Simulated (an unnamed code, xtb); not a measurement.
One start, two levels: WF5(OH) (intended: bonds 5 F–W, 1 H–O, 1 O–W), every atom displaced at random, sigma 0.40 A.

```xyz
8

W     -0.1652    -0.4789     0.0837
F     -2.0335    -1.2745     0.9076
F     -0.8864     2.0748    -0.0719
F     -1.0004    -0.5418    -1.3573
F      0.3415     0.5405     2.0077
F      0.8775    -1.4533    -0.1030
O      1.3107     0.2916     0.0156
H      1.5558     0.8416    -1.4822
```
Charge 0, spin multiplicity 3.

With GFN2-xTB as run in xtb the first stationary point (minimum) lies 9.20 eV below the start; it rearranges (lost O7–H8; formed W1–H8); point group C1.

Q: What does PBE0/def2-TZVP with def2 ECPs, unrestricted in the unnamed code give from the same start?

A: A different structure: the first stationary point (minimum) lies 14.97 eV below the start; the intended bonds are there; point group Cs.
Bond lengths (Å): W1–F2 1.848, W1–F3 1.837, W1–F4 1.905, W1–F5 1.884, W1–F6 1.837, W1–O7 2.258, O7–H8 0.982; angles (°): F2–W1–F3 104.1, F2–W1–F4 93.6, F2–W1–F5 88.7, F2–W1–F6 104.1, F2–W1–O7 176.2, F3–W1–F4 88.8, F3–W1–F5 90.6, F3–W1–F6 151.8, F3–W1–O7 75.9, F4–W1–F5 177.7, F4–W1–F6 88.8, F4–W1–O7 82.6, F5–W1–F6 90.6, F5–W1–O7 95.0 (the first ones only). Spin–orbit coupling is left out, which matters for heavy atoms. The multiplicity was held at 3; other spin states were not compared, and one may lie lower.
GFN2-xTB: This xTB method has no spin polarisation; the multiplicity only sets the occupations.
PBE0: <S²> = 2.00. Bonds are judged by distance (1.2 times the sum of covalent radii, 1.32 for bridging hydrogen, 1.5 where pieces are held stiffly; atoms across a flat four-ring of two O, N, S or halogen bridges, and doubly bridged s-block atoms, are not joined).
